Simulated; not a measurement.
Consider the ligand exchange at the Al–Te bond: `[TeH][Al]1[CH2][O]1` + NH₃ → `[NH2][Al]1[CH2][O]1` + H₂Te.

Calculated with an electronic-structure code (gas phase, PBE0-D4/def2-TZVP geometries, no zero-point term in ΔE). CBS: MP2 limit from def2 TZ/QZ plus the TZ coupled-cluster correction, frozen cores. This one scheme is used for every species. DFT in def2-TZVPP. HSE06 is defined as in plane-wave codes. Elements past krypton have def2 core potentials. For Te outer-core shells are correlated without core-valence functions, which leaves a few kJ/mol of doubt a bond. Each species was taken in one conformer, which may not be the lowest.

Question: Is it downhill or uphill in electronic energy at CCSD(T)/CBS, and by how much? (An estimate is asked.)

Answer: The calculation gave: Uphill: ΔE = +9.2 kcal/mol.

Question: What do these levels give: r2SCAN-D4, PBE0-D4, HSE06-D4, PBE0, HSE06, HF/def2-SVP, HF/def2-TZVPP, MP2/def2-TZVPP, CCSD/def2-TZVPP, CCSD(T)/def2-TZVPP, MP2/def2-QZVPP, CCSD/CBS(def2)? (Best estimate.)

Answer: The calculation gave: r2SCAN-D4 8.7, PBE0-D4 10.0, HSE06-D4 10.1, PBE0 9.7, HSE06 9.8, HF/def2-SVP 5.6, HF/def2-TZVPP 6.1, MP2/def2-TZVPP 9.3, CCSD/def2-TZVPP 7.4, CCSD(T)/def2-TZVPP 8.2, MP2/def2-QZVPP 9.8, CCSD/CBS(def2) 8.3 kcal/mol.

Largest T1 diagnostic among the species: 0.014.

Leaving LDA and LC-ωPBE aside and taking each functional with its dispersion term where it has one, the values, not all of them listed here, spread over 4.9 kcal/mol, from CAM-B3LYP-D4 to PBE-D4. LDA lies −1.6 kcal/mol from PBE without D4. At CCSD(T), def2-SVP lies −2.6 kcal/mol from the extrapolated value and def2-TZVPP −1.0 kcal/mol. In def2-TZVPP, CCSD(T) changes the Hartree–Fock value by +2.1 kcal/mol (the triples alone add +0.9 kcal/mol) and MP2 changes it by +3.2 kcal/mol.

Wall-clock times of runs on species here (3 to 8 atoms): HSE06-D4/def2-TZVPP single point, 0.35 s; PBE0-D4/def2-TZVPP single point (4 runs), 0.25 to 2.9 s each; B3LYP-D4/def2-TZVPP single point (4 runs), 0.35 to 3.8 s each; LC-wPBE/def2-TZVPP single point (3 runs), 0.75 to 2.5 s each; MP2/def2-QZVPP single point (2 runs), 14 to 16 s each; PBE0-D4/def2-TZVP vibrational analysis (4 runs), 1.5 to 96 s each. They ran on 2 threads of various AMD EPYC, Arm Neoverse and Intel Xeon processors (where recorded). Some hosts were shared, so the times are rough. The program was a development build.
